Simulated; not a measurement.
Pu0.2+, configuration [Xe] 4f14 5d10 5f6 6s(up 1, down 0.8) 6p6 7s2 (fractional occupations, a model configuration).

Method: scalar-relativistic Kohn-Sham, PBE, spin-polarised, spherical densities, point nucleus; open shells are filled with parallel spins first (spin-orbit coupling, left out, can overturn this in heavy ions); computed with a radial shooting solver on a logarithmic mesh with Libxc functionals.

Energy parts (eV):
| part | energy |
|---|---|
| total | -804664.33 |
| kinetic | 956858.75 |
| electron-nucleus | -2046660.09 |
| Hartree | 298498.28 |
| exchange-correlation | -13361.28 |

Orbitals (lengths in bohr, moments of r in powers of bohr; r(max) is where P^2 peaks; r(90%) holds 90 % of the orbital's charge):
orbital  occ.  eigenvalue (eV)       <r^4>    r(max)  r(90%)
1s up       1        -122411.9   1.737e-07  0.007795  0.0245
1s down     1        -122411.9   1.737e-07  0.007795  0.0245
2s up       1        -23076.59  0.00002355   0.04666  0.0867
2s down     1        -23076.57  0.00002355   0.04666  0.0867
2p up       3        -19005.52  0.00002199   0.04016  0.0851
2p down     3        -19005.50  0.00002199   0.04016  0.0851
3s up       1        -5866.807   0.0008300    0.1323   0.210
3s down     1        -5866.227   0.0008299    0.1323   0.210
3p up       3        -4743.509    0.001009    0.1357   0.221
3p down     3        -4742.902    0.001009    0.1357   0.221
3d up       5        -3805.861   0.0007814    0.1110   0.208
3d down     5        -3805.388   0.0007812    0.1110   0.208
4s up       1        -1513.708     0.01659    0.2942   0.442
4s down     1        -1513.323     0.01659    0.2942   0.442
4p up       3        -1147.354     0.02334    0.3157   0.482
4p down     3        -1147.035     0.02333    0.3157   0.482
4d up       5        -791.3164     0.02915    0.3185   0.512
4d down     5        -790.9644     0.02912    0.3186   0.511
4f up       7        -418.0597     0.03246    0.2755   0.526
4f down     7        -417.4987     0.03235    0.2756   0.526
5s up       1        -339.6110      0.2927    0.6085   0.902
5s down     1        -337.7302      0.2898    0.6077   0.900
5p up       3        -225.5755      0.4883    0.6778    1.03
5p down     3        -223.0614      0.4820    0.6764    1.02
5d up       5        -108.8843      0.9936    0.7640    1.23
5d down     5        -105.7101      0.9816    0.7612    1.22
5f up       6          -4.9626       14.98    0.9928    2.26
5f down     0          -1.7398       38.53    0.9905    2.59
6s up       1         -52.1290       7.100     1.291    2.00
6s down   0.8         -48.6791       7.453     1.295    2.03
6p up       3         -25.1098       18.36     1.552    2.54
6p down     3         -22.4896       20.53     1.569    2.61
7s up       1          -5.1849       472.4     3.366    5.76
7s down     1          -4.7243       565.3     3.508    6.02

The highest occupied level is 7s down at -4.724 eV. Spin moment in Bohr magnetons: 6.2. The density falls to 0.001 e/bohr^3 at r = 5.15 bohr.

Run time: the run behind this took 0.5 s (wall time) on one thread (processor not recorded).
